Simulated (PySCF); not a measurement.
Sn(Vi)(NH2)2(NMe2), SMILES C=[CH][Sn]([NH2])([NH2])[N](C)C (GFN2-xTB optimised geometry):

```
21

C     -1.929    -0.875    -2.458
C     -1.068    -1.457    -1.650
Sn    -0.079    -0.438     0.000
N     -0.694     1.541     0.000
N      1.991    -0.438     0.000
N     -0.512    -1.419     1.786
C      0.122    -0.887     2.969
C     -1.910    -1.679     2.037
H     -2.400    -1.415    -3.269
H     -2.208     0.159    -2.348
H     -0.809    -2.499    -1.777
H     -0.300     2.054    -0.780
H     -0.368     2.019     0.833
H      2.369    -1.313     0.341
H      2.386    -0.299    -0.922
H      0.095    -1.651     3.750
H      1.161    -0.649     2.753
H     -0.379     0.009     3.355
H     -2.386    -2.054     1.134
H     -2.456    -0.792     2.381
H     -1.986    -2.445     2.812
```

Computed with CAM-B3LYP/def2-SVP, def2 effective core potentials past Kr run with PySCF 2.14.0.

Problem. What are the frontier orbital energies and the dipole moment?

Solution. HOMO-2 -8.39 eV, HOMO-1 -8.21 eV, HOMO -7.20 eV, LUMO 0.91 eV, LUMO+1 1.25 eV; dipole moment 1.43 D.

On the same geometry PySCF with PBE/def2-SVP, def2 effective core potentials past Kr gives HOMO-2 -5.47 eV, HOMO-1 -5.35 eV, HOMO -4.49 eV, LUMO -1.22 eV, LUMO+1 -0.75 eV; dipole moment 1.32 D.
